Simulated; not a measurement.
C2H6BNO2, SMILES C(OB(N)O)=C.

Geometry: PBE-D3(BJ)/def2-SVP. The structure was generated by enumeration, and PubChem lists no compound with its InChIKey, so it may never have been made. The values are those of a single conformer.

Two levels are set side by side: PBE/def2-SVPD and ωB97X-V/def2-SVPD. Energy differences of separate SCF runs at the same geometry; the states with an electron removed or added have multiplicity 2 and 2. Differences are taken from unrounded values.

```tsv
quantity	ωB97X-V	PBE	PBE minus ωB97X-V
vertical ionisation energy (eV)	9.21	8.84	-0.36
vertical singlet–triplet gap (eV)	4.29	4.17	-0.12
```
